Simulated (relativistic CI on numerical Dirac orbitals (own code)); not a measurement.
**Line list: Electric-dipole lines, At XII**

These numbers are calculated, not measured: Dirac-Coulomb-Breit CI, separate exchange-only KLI orbitals for each configuration, model QED (radiative potential, 1s self-energy scaled to tabulated hydrogen-like ionisation energies), unscaled Slater integrals (own radial code, finite nucleus).

Configurations in the expansion (outside the closed core [Kr] 4d10 4f14): 5s2.5p6.5d6, 5s2.5p6.5d5.6s, 5s2.5p6.5d5.5f, 5s2.5p5.5d7, 5s2.5p6.5d5.6p, 5s2.5p6.5d5.5g, 5s2.5p6.5d4.6s.6p, 5s.5p6.5d7, 5s2.5p6.5d4.5f.6s, 5s2.5p5.5d6.5f, 5s2.5p6.5d5.7s, 5s2.5p6.5d5.7p, 5s2.5p5.5d6.5g, 5s2.5p5.5d6.6s, 5s2.5p6.5d5.8s, 5s2.5p6.5d4.6s2, 5s2.5p6.5d3.5f.6s2, 5s2.5p6.5d3.6s2.6p, 5s2.5p6.5d3.5g.6s2, 5p6.5d8, 5p5.5d9, 5s.5p6.5d5.6s2, 5s.5p6.5d4.5f.6s2, 5s.5p6.5d4.6s2.6p, 5s.5p6.5d4.5g.6s2. Double excitations out of closed p, d and f shells are left out; levels of such configurations are missing from the list, as are those of other unlisted configurations, and high levels can miss mixing partners. These lack a partner that the ground configuration has and come out too high: 5s2.5p5.5d6.5f, 5s2.5p5.5d6.5g, 5s2.5p5.5d6.6s.

| λ vac (Å) | Lower | Upper | A (s⁻¹) | E lower (cm⁻¹) | E upper (cm⁻¹) |
| --- | --- | --- | --- | --- | --- |
| 158.03 | 5s2.5p6.5d6 5D_4 [1] | 5s2.5p6.5d5.6p 3G°_4 [163] | 1.33e+10 | 0 | 632801 |
| 160.48 | 5s2.5p6.5d6 5D_3 [3] | 5s2.5p6.5d5.6p 5D°_2 [185] | 3.33e+10 | 26122 | 649257 |
| 161.09 | 5s2.5p6.5d6 3H_6 [8] | 5s2.5p6.5d5.6p 3G°_5 [227] | 1.94e+10 | 44735 | 665490 |
| 161.29 | 5s2.5p6.5d6 1I_6 [21] | 5s2.5p6.5d5.6p 3G°_5 [381] | 2.78e+10 | 87542 | 707551 |
| 161.54 | 5s2.5p6.5d6 1I_6 [21] | 5s2.5p6.5d5.6p 3G°_5 [380] | 2.91e+10 | 87542 | 706578 |
| 162.07 | 5s2.5p6.5d6 5D_4 [6] | 5s2.5p6.5d5.6p 3G°_3 [190] | 5.09e+10 | 34613 | 651612 |
| 162.33 | 5s2.5p6.5d6 3H_6 [8] | 5s2.5p6.5d5.6p 3G°_5 [214] | 4.47e+10 | 44735 | 660775 |
| 162.48 | 5s2.5p6.5d6 3G_5 [7] | 5s2.5p6.5d5.6p 3F°_4 [211] | 3.66e+10 | 44574 | 660025 |
| 162.54 | 5s2.5p6.5d6 3H_6 [8] | 5s2.5p6.5d5.5f 5I°_5 [210] | 1.51e+10 | 44735 | 659978 |
| 163.56 | 5s2.5p6.5d6 5D_4 [6] | 5s2.5p6.5d5.6p 3F°_4 [180] | 2.26e+10 | 34613 | 645995 |
| 163.58 | 5s2.5p6.5d6 3G_5 [7] | 5s2.5p6.5d5.6p 3G°_5 [200] | 3.04e+10 | 44574 | 655902 |
| 163.71 | 5s2.5p6.5d6 3G_5 [7] | 5s2.5p6.5d5.6p 3F°_4 [199] | 2.19e+10 | 44574 | 655421 |
| 163.73 | 5s2.5p6.5d6 5D_4 [1] | 5s2.5p6.5d5.6p 5P°_3 [136] | 4.41e+10 | 0 | 610747 |
| 163.80 | 5s2.5p6.5d6 5D_3 [3] | 5s2.5p6.5d5.6p 3F°_2 [169] | 2.32e+10 | 26122 | 636613 |
| 163.99 | 5s2.5p6.5d6 1I_6 [21] | 5s2.5p6.5d5.6p 1I°_6 [344] | 5.05e+10 | 87542 | 697340 |
| 164.30 | 5s2.5p6.5d6 5D_4 [1] | 5s2.5p6.5d5.6p 3D°_3 [132] | 3.74e+10 | 0 | 608652 |
| 164.54 | 5s2.5p6.5d6 3H_6 [8] | 5s2.5p6.5d5.6p 3H°_6 [192] | 4.14e+10 | 44735 | 652481 |
| 166.07 | 5s2.5p6.5d6 5D_4 [1] | 5s2.5p6.5d5.6p 7P°_4 [129] | 1.15e+10 | 0 | 602148 |
| 167.30 | 5s2.5p6.5d6 3P_2 [2] | 5s2.5p6.5d5.6p 5P°_2 [133] | 4.32e+10 | 11322 | 609045 |
| 169.31 | 5s2.5p6.5d6 5D_3 [3] | 5s2.5p6.5d5.6p 3F°_4 [140] | 2.57e+10 | 26122 | 616747 |
| 169.59 | 5s2.5p6.5d6 5D_1 [5] | 5s2.5p6.5d5.6p 3F°_2 [149] | 2.34e+10 | 33087 | 622750 |
| 170.78 | 5s2.5p6.5d6 3P_2 [2] | 5s2.5p6.5d5.6p 3D°_3 [126] | 2.60e+10 | 11322 | 596885 |
| 170.81 | 5s2.5p6.5d6 5D_4 [1] | 5s2.5p6.5d5.6p 3G°_5 [120] | 2.81e+10 | 0 | 585458 |
| 170.94 | 5s2.5p6.5d6 5D_4 [1] | 5s2.5p6.5d5.6p 3F°_4 [118] | 2.67e+10 | 0 | 585013 |
| 171.05 | 5s2.5p6.5d6 5D_3 [3] | 5s2.5p6.5d5.6p 5P°_3 [136] | 1.51e+10 | 26122 | 610747 |
| 171.10 | 5s2.5p6.5d6 5D_4 [6] | 5s2.5p6.5d5.6p 3G°_5 [143] | 1.19e+10 | 34613 | 619065 |
| 171.50 | 5s2.5p6.5d6 3G_3 [10] | 5s2.5p6.5d5.6p 3G°_3 [170] | 2.51e+10 | 54695 | 637780 |
| 172.71 | 5s2.5p6.5d6 3G_5 [7] | 5s2.5p6.5d5.6p 3H°_6 [150] | 1.88e+10 | 44574 | 623567 |
| 172.76 | 5s2.5p6.5d6 3H_6 [8] | 5s2.5p6.5d5.6p 3H°_6 [150] | 3.01e+10 | 44735 | 623567 |
| 172.82 | 5s2.5p6.5d6 5D_4 [1] | 5s2.5p6.5d5.6p 5G°_5 [113] | 1.06e+10 | 0 | 578632 |
| 173.95 | 5s2.5p6.5d6 5D_4 [1] | 5s2.5p6.5d5.6p 3F°_3 [110] | 1.03e+10 | 0 | 574877 |
| 173.97 | 5s2.5p6.5d6 5D_4 [6] | 5s2.5p6.5d5.6p 3H°_5 [134] | 1.42e+10 | 34613 | 609420 |
| 174.12 | 5s2.5p6.5d6 3H_6 [8] | 5s2.5p6.5d5.6p 3G°_5 [143] | 1.48e+10 | 44735 | 619065 |
| 174.30 | 5s2.5p6.5d6 3P_2 [2] | 5s2.5p6.5d5.6p 5G°_2 [119] | 1.74e+10 | 11322 | 585032 |
| 464.72 | 5s2.5p6.5d5.6s 5G_5 [43] | 5s2.5p6.5d5.6p 5H°_6 [205] | 9.10e+09 | 441810 | 656993 |
| 465.42 | 5s2.5p6.5d5.6s 7S_3 [35] | 5s2.5p6.5d5.6p 7P°_4 [129] | 1.16e+10 | 387286 | 602148 |
| 468.88 | 5s2.5p6.5d5.6s 5G_4 [39] | 5s2.5p6.5d5.6p 3H°_5 [186] | 7.75e+09 | 436256 | 649529 |
| 469.66 | 5s2.5p6.5d5.6s 5G_6 [41] | 5s2.5p6.5d5.6p 3H°_6 [192] | 5.71e+09 | 439558 | 652481 |
| 470.16 | 5s2.5p6.5d5.6s 7S_3 [37] | 5s2.5p6.5d5.6p 3G°_4 [163] | 9.54e+09 | 420107 | 632801 |
| 472.93 | 5s2.5p6.5d5.6s 3G_4 [51] | 5s2.5p6.5d5.6p 3G°_5 [241] | 7.21e+09 | 458687 | 670133 |
| 474.51 | 5s2.5p6.5d5.6s 5G_6 [41] | 5s2.5p6.5d5.6p 5H°_7 [187] | 1.12e+10 | 439558 | 650300 |
| 475.79 | 5s2.5p6.5d5.6s 3I_7 [62] | 5s2.5p6.5d5.6p 3I°_7 [319] | 5.58e+09 | 481372 | 691550 |
| 476.95 | 5s2.5p6.5d5.6s 3I_6 [57] | 5s2.5p6.5d5.6p 5H°_7 [282] | 9.95e+09 | 473111 | 682777 |
| 478.18 | 5s2.5p6.5d5.6s 3I_7 [62] | 5s2.5p6.5d5.6p 3K°_8 [315] | 1.11e+10 | 481372 | 690500 |
| 479.04 | 5s2.5p6.5d5.6s 1I_6 [68] | 5s2.5p6.5d5.6p 1I°_6 [344] | 7.35e+09 | 488591 | 697340 |

Terms are leading LS components. Brackets give the number of a level in order of energy, since labels repeat. The list gives strong lines, with weight on those to low levels, without lines whose two gauges differ by over a factor of 2.5, among the lowest 400 of 9941 levels, so that lines to higher ones, which can be the strongest, are missing. Levels whose partners in the same complex of configurations lie outside the list can be far off, and so can their lines. Rates are taken at the computed energies, electric ones in the length gauge.

At this charge energies of transitions that change n are usually good to better than 1 %, and those within a shell (Δn = 0) to a few per cent. Terms inside the open d or f shell come out 10 to 20 % too wide with unscaled integrals. Levels and lines within the n = 5 or 6 shells can be off by up to 10 % or somewhat more, and those that change n by about 2 %, since core polarisation is missing.

LS names give the leading component of a level, which can be under half, so a name can repeat, a term be missing and a line seem to break the LS rules.

Run time: the run behind this took 16 s of wall time on one thread of Arm Neoverse V1. The host was shared, so the time is rough.
